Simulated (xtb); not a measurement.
Here is a job for xtb.
```
$ xtb mol.xyz --gfn 2 --chrg -1 --opt vtight --json

# file mol.xyz
2

S     -0.04496013     0.47410725     0.49325312
H     -0.02593604    -0.49756266    -0.44322149
```

Question: What does this run give for the HOMO-LUMO gap, total energy at the end of the optimisation?

Answer: 
```json
{
  "HOMO-LUMO gap": "5.17 eV",
  "total_energy_at_the_end_of_the_optimisation": "-3.9500 Eh"
}
```
